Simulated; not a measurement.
Reactions of `C[S][Au]`.

Program: an electronic-structure code. Geometries: PBE0-D4/def2-TZVP. ΔE: electronic, gas phase. CCSD(T)/CBS is the MP2 limit (def2-TZVPP, def2-QZVPP) plus CCSD(T) − MP2 in def2-TZVPP, frozen cores. DFT in def2-TZVPP. def2 core potentials past Kr. For Au, Br, Mg, Sn outer-core shells are correlated without core-valence functions, which leaves a few kJ/mol of doubt a bond. Scalar relativity is left out up to krypton. One conformer a species, not always the lowest.

```csv
reaction,CCSD(T)/CBS(def2) (eV)
`C[S][Au]` + `[Cl][Sn][Br]` → `[Br][Au]` + `C[S][Sn][Cl]`,0.31
`C[S][Au]` + `F[SiH2][SiH3]` → `[AuH]` + `CS[SiH](F)[SiH3]`,?
`C[S][Au]` + `CCCCOC` → `C[O][Au]` + `CCCCSC`,1.29
`C[S][Au]` + `OCF` → `COCF` + `[SH][Au]`,?
`C[S][Au]` + `[SH][Mg][Cl]` → `[SH][Au]` + `C[S][Mg][Cl]`,0.18
`C[S][Au]` + `[OH][Al]1[CH2][NH]1` → `C[O][Al]1[CH2][NH]1` + `[SH][Au]`,0.50
```

Fill in the missing values. (An estimate is asked.)

Computed: `C[S][Au]` + `F[SiH2][SiH3]` → `[AuH]` + `CS[SiH](F)[SiH3]`: -0.46 eV; `C[S][Au]` + `OCF` → `COCF` + `[SH][Au]`: +0.29 eV.

Largest T1 diagnostic: 0.033, for `C[O][Au]`, so its coupled-cluster energy is less sure.

Wall-clock times of runs on species here: PBE0-D4/def2-TZVP vibrational analysis (12 runs), 6.5 s to 2.8 min each. They ran on 2 to 4 threads of various AMD EPYC and Arm Neoverse processors (where recorded). Some shared hosts; development build.
